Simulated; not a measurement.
Input (B2GP-PLYP/def2-TZVPD):

Input:
```yaml
crystal:
  periodic: [false, false, false]
  atoms:
    - {symbol: Zn, position_ang: [0.00000000, 0.00000000, 0.00000000]}
    - {symbol: I, position_ang: [-0.00000000, -0.00000000, -2.43400609]}
    - {symbol: I, position_ang: [0.00000000, 0.00000000, 2.43400609]}
basis:
  gaussian:
    orbitals: def2-TZVPD
hamiltonian:
  xc: {name: B2GP-PLYP}
magnetization: {spin_polarized: false}
correlation: {electrons: outside_noble_gas}
```

Output:

```
Functional definition: B2GP-PLYP
integrals: 0.25 GiB planned
1481 factors; integrals over basis functions are off by at most 5.3e-4 eV
mean field: 0.97 GiB planned
mean field evaluation 1: about -64585.7199 eV, gradient 2.1e1 eV
mean field evaluation 2: about -64585.8761 eV, gradient 2.1e1 eV
mean field evaluation 4: about -64586.9264 eV, gradient 2.8e0 eV
mean field evaluation 8: about -64586.9525 eV, gradient 1.1e-1 eV
mean field evaluation 16: about -64586.9526 eV, gradient 2.1e-5 eV
mean field -64586.95256021 eV, -2373.5267279790 hartree, gradient 1.4e-6 eV, S^2 0.000000; 0 other end points of the search recorded, 0 dependent functions left out
27 core orbitals not correlated
reference -64586.95266605 eV, -2373.5267318686 hartree; 13, 13 occupied and 129, 129 virtual orbitals, 1481 factors
second order -21.09430415 eV of doubles, -0.00000000 eV of singles
Total energy: -64594.54661555 eV, -2373.8058043651 hartree
```
